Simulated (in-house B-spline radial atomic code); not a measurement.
Whole-atom quantities along the 47-electron series, configuration 1s2 2s2 2p6 3s2 3p6 3d10 4s2 4p6 4d10 4f5/2(1). Breit and QED terms are first order and not part of the total energy; the density at the nucleus is averaged over the nuclear charge. Computed with a B-spline radial code for spherical atoms: Dirac-Hartree-Fock, jj configuration that fills j = l - 1/2 first, finite nuclei.

```json
{"ion": "Am48+", "Z": "95", "E/Z² (Eh)": "-3.2086", "Σ<r²> (bohr²)": "2.3879", "n(0)/Z³ (bohr⁻³)": "7.9999", "Lamb diamagnetic shielding (ppm)": "13335", "repulsion over attraction": "0.084415", "Breit energy (eV)": "1099.81", "self-energy (eV)": "1060.22", "vacuum polarisation (eV)": "-262.35"}
{"ion": "Cm49+", "Z": "96", "E/Z² (Eh)": "-3.2244", "Σ<r²> (bohr²)": "2.3158", "n(0)/Z³ (bohr⁻³)": "8.5036", "Lamb diamagnetic shielding (ppm)": "13577.3", "repulsion over attraction": "0.083294", "Breit energy (eV)": "1142.25", "self-energy (eV)": "1110.96", "vacuum polarisation (eV)": "-279.76"}
{"ion": "Bk50+", "Z": "97", "E/Z² (Eh)": "?", "Σ<r²> (bohr²)": "?", "n(0)/Z³ (bohr⁻³)": "?", "Lamb diamagnetic shielding (ppm)": "?", "repulsion over attraction": "?", "Breit energy (eV)": "?", "self-energy (eV)": "?", "vacuum polarisation (eV)": "?"}
{"ion": "Cf51+", "Z": "98", "E/Z² (Eh)": "-3.2562", "Σ<r²> (bohr²)": "2.1804", "n(0)/Z³ (bohr⁻³)": "9.4191", "Lamb diamagnetic shielding (ppm)": "14075.1", "repulsion over attraction": "0.081093", "Breit energy (eV)": "1231.03", "self-energy (eV)": "1219.33", "vacuum polarisation (eV)": "-317.5"}
{"ion": "Es52+", "Z": "99", "E/Z² (Eh)": "-3.2724", "Σ<r²> (bohr²)": "2.1169", "n(0)/Z³ (bohr⁻³)": "9.9302", "Lamb diamagnetic shielding (ppm)": "14332.2", "repulsion over attraction": "0.080006", "Breit energy (eV)": "1277.54", "self-energy (eV)": "1277.2", "vacuum polarisation (eV)": "-338.34"}
{"ion": "Fm53+", "Z": "100", "E/Z² (Eh)": "?", "Σ<r²> (bohr²)": "?", "n(0)/Z³ (bohr⁻³)": "?", "Lamb diamagnetic shielding (ppm)": "?", "repulsion over attraction": "?", "Breit energy (eV)": "?", "self-energy (eV)": "?", "vacuum polarisation (eV)": "?"}
{"ion": "Md54+", "Z": "101", "E/Z² (Eh)": "-3.3052", "Σ<r²> (bohr²)": "1.9973", "n(0)/Z³ (bohr⁻³)": "11.022", "Lamb diamagnetic shielding (ppm)": "14863.5", "repulsion over attraction": "0.077859", "Breit energy (eV)": "1374.98", "self-energy (eV)": "1401.07", "vacuum polarisation (eV)": "-384.24"}
{"ion": "No55+", "Z": "102", "E/Z² (Eh)": "-3.3219", "Σ<r²> (bohr²)": "1.941", "n(0)/Z³ (bohr⁻³)": "11.641", "Lamb diamagnetic shielding (ppm)": "15138.7", "repulsion over attraction": "0.076795", "Breit energy (eV)": "1426.05", "self-energy (eV)": "1467.45", "vacuum polarisation (eV)": "-409.66"}
```

**Question.** Fill in the row of Bk50+.

**Answer.** E/Z² (Eh): -3.2402; Σ<r²> (bohr²): 2.2467; n(0)/Z³ (bohr⁻³): 8.9609; Lamb diamagnetic shielding (ppm): 13823.8; repulsion over attraction: 0.082188; Breit energy (eV): 1185.97; self-energy (eV): 1163.96; vacuum polarisation (eV): -298.06.

**Question.** Fill in the row of Fm53+.

**Answer.** E/Z² (Eh): -3.2887; Σ<r²> (bohr²): 2.0559; n(0)/Z³ (bohr⁻³): 10.442; Lamb diamagnetic shielding (ppm): 14594.6; repulsion over attraction: 0.078929; Breit energy (eV): 1325.48; self-energy (eV): 1337.71; vacuum polarisation (eV): -360.46.

**Question.** With what power of Z does the column «vacuum polarisation (eV)» change over this range?

**Answer.** A fit of the logarithm of its size against log Z from Z = 95 to 102 has slope 6.26.

Cost: 8 timed runs behind this needed 0.51 to 0.79 s of wall time each (median 0.68 s), on one thread (processor not recorded).
